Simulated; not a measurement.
All-electron atom: Ir3+ in [Xe] 4f14 5d6 (the NIST ground configuration). Method: scalar-relativistic Kohn-Sham, r2SCAN, spin-polarised, spherical densities, finite nucleus; open shells are filled with parallel spins first (spin-orbit coupling, left out, can overturn this in heavy ions); meta-GGA in the generalised Kohn-Sham scheme; Fermi nuclear charge, rms radius 5.4032 fm; computed with a radial shooting solver on a logarithmic mesh with Libxc functionals.

Local quantities along the radius. ELF = 1/(1 + alpha^2) is the electron localisation function; alpha = (tau - tau_W)/tau_unif compares the Pauli kinetic energy density with that of the uniform gas (summed over spins). tau is taken from the large components.

```
   r/bohr * ELF (the largest magnitude, 0.999, reaches the edge; | marks zero)
 0.001179 |                                                      *
 0.001597 |                                                      *
 0.002147 |                                                      *
 0.002887 |                                                      *
 0.003882 |                                                      *
 0.005261 |                                                      *
 0.007073 |                                                     *
 0.009509 |                                                    *
  0.01278 |                                               *
  0.01733 |                               *
   0.0233 |                  *
  0.03132 |                      *
  0.04211 |                                    *
  0.05707 |                                       *
  0.07673 |                          *
   0.1032 |                   *
   0.1387 |                                   *
    0.188 |                                    *
   0.2527 |               *
   0.3398 |                             *
   0.4568 |                                      *
   0.6142 |                        *
   0.8323 |                   *
    1.119 |                                  *
    1.505 |                               *
    2.023 |                *
    2.741 |   *
    3.686 *
    4.955 *
```

On this mesh the ELF has minima near r = 0.027, 0.10, 0.25, 0.71 bohr, which separate the shells, and maxima near 0.049 (0.73), 0.16 (0.72), 0.46 (0.71), 1.3 (0.65).

Cost: the calculation behind this took 0.34 s of wall time on one thread of Arm Neoverse N1. The host was shared, so the time is rough.
